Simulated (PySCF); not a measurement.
Ga(F)2(OH)(NH3) (F2GaH4NO), SMILES N.[OH][Ga]([F])[F] (of its parts, which are bonded in the computed structure), neutral, multiplicity 1.

Coordinates come from a PBE0-D3(BJ)/def2-SVP optimisation. The structure was generated by enumeration; whether it is a known compound was not checked. The values are those of a single conformer.

Method: PBE0/def2-TZVP run with PySCF.

Isolated molecule, no solvent.

| Quantity | Value |
|---|---|
| total energy | -2256.64738 hartree |
| point group | Cs |
| highest occupied level | -8.51 eV |
| lowest empty level | -0.48 eV |
| orbital gap | 8.03 eV |
| dipole moment | 4.98 D |
| quadrupole, principal values (traceless, Buckingham form, about the centre of nuclear charge) | -12.06, -9.58, 21.65 D·Å |
| mean static polarisability | 36.1 bohr³ (5.36 Å³) |
| polarisability, principal values | 34.3, 36.2, 37.9 bohr³ |
